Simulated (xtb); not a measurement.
Input for xtb:
```
$ xtb mol.xyz --gfn 2 --chrg 1 --vipea --json

# file mol.xyz
13

O      0.05586026    -0.68329506     0.10783272
C     -0.01267142     0.78735284     0.04115579
C      1.38355249    -1.24026318    -0.03569941
C     -1.46605047     1.19333821    -0.02607106
H      0.46194579     1.14755225     0.95586541
H      0.54921487     1.13949274    -0.82841198
H      1.30407869    -2.32340103     0.04514691
H      1.83952611    -0.96559385    -0.98766160
H      1.99255470    -0.86591714     0.78630868
H     -1.93476522     0.85317512    -0.94730704
H     -2.01811662     0.80424113     0.82553218
H     -1.53452893     2.27727882    -0.00067742
H     -0.53577495    -1.04303488    -0.58776898
```

Question: What does this run give for the vertical electron affinity (with the method's empirical shift), vertical ionisation energy (with the method's empirical shift)?

Answer: 
The vertical electron affinity (with the method's empirical shift) is -0.15 eV and the vertical ionisation energy (with the method's empirical shift) is 15.51 eV. The negative affinity is a failure of GFN2-xTB with this shift: the molecule is a cation (protonated ethyl methyl ether), and a cation always binds an electron, so the true value is positive.
